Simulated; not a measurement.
Reactions of `C[SiH](C)OP`.

Calculated with an electronic-structure code (gas phase, PBE0-D4/def2-TZVP geometries, no zero-point term in ΔE). CCSD(T)/CBS is the MP2 limit (def2-TZVPP, def2-QZVPP) plus CCSD(T) − MP2 in def2-TZVPP, frozen cores. This one scheme is used for every species, atoms too. Functionals use def2-TZVPP. No spin–orbit coupling; open shells (•) take unrestricted orbitals. Spin–orbit coupling would lower the free atoms: a little for C, O, Si. Elements past krypton have def2 core potentials. Bonds to W are less sure, by a few kJ/mol each and by 10 to 20 or more in all where they break to atoms, as the def2 sets lack core-valence functions. One conformer a species, not always the lowest.

| reaction | CCSD(T)/CBS(def2) (kJ/mol) |
| --- | --- |
| `C[SiH](C)OP` → `COC[SiH2]P` | ? |
| `C[SiH](C)OP` + `BN[SiH3]` → `BN[SiH](C)C` + `[SiH3]OP` | 6 |
| `C[SiH](C)OP` → `[CH2]` (triplet) + `C[SiH2]OP` | 486 |
| `C[SiH](C)OP` + H₂ → `C[SiH2]OP` + CH₄ | -17 |
| `C[SiH](C)OP` + `N[SiH2]CO` → `C[SiH](C)CO` + `N[SiH2]OP` | -2 |
| `C[SiH](C)OP` + `C[NH][AlH][Cl]` → `C[N](C)[AlH][Cl]` + `C[SiH2]OP` | 79 |
| `C[SiH](C)OP` + `SSS` → `CSSS` + `C[SiH2]OP` | ? |
| `C[SiH](C)OP` → 2 C• + 9 H• + O• + P• + Si• | 5026 |
| `C[SiH](C)OP` + `F[SiH]([SiH3])[SiH3]` → `F[SiH]([SiH3])P` + `C[SiH](C)O[SiH3]` | -143 |
| `C[SiH](C)OP` + `[NH2][W](=[O])([OH])=[S]` → `C[O][W]([NH2])(=[O])=[S]` + `C[SiH2]OP` | ? |

(1) Fill in the missing values. (Estimate.)

Largest T1 diagnostic: 0.022, for `[NH2][W](=[O])([OH])=[S]`.

Answers

(1) The program gave: `C[SiH](C)OP` → `COC[SiH2]P`: +264.0 kJ/mol; `C[SiH](C)OP` + `SSS` → `CSSS` + `C[SiH2]OP`: +43.6 kJ/mol; `C[SiH](C)OP` + `[NH2][W](=[O])([OH])=[S]` → `C[O][W]([NH2])(=[O])=[S]` + `C[SiH2]OP`: +93.3 kJ/mol.

Wall times of runs on species here (2 to 15 atoms): PBE0-D4/def2-TZVPP single point (21 runs), 0.05 to 15 s each on 2 to 4 threads, plus one NVIDIA H100 GPU for 2 of the runs; PBE0-D4/def2-TZVP vibrational analysis (16 runs), 0.15 s to 4.2 min each on 2 to 4 threads, plus one NVIDIA H100 GPU for one of the runs. They ran on various AMD EPYC, Arm Neoverse and Intel Xeon processors (where recorded). Some hosts and some GPUs were shared, and the program was a development build.
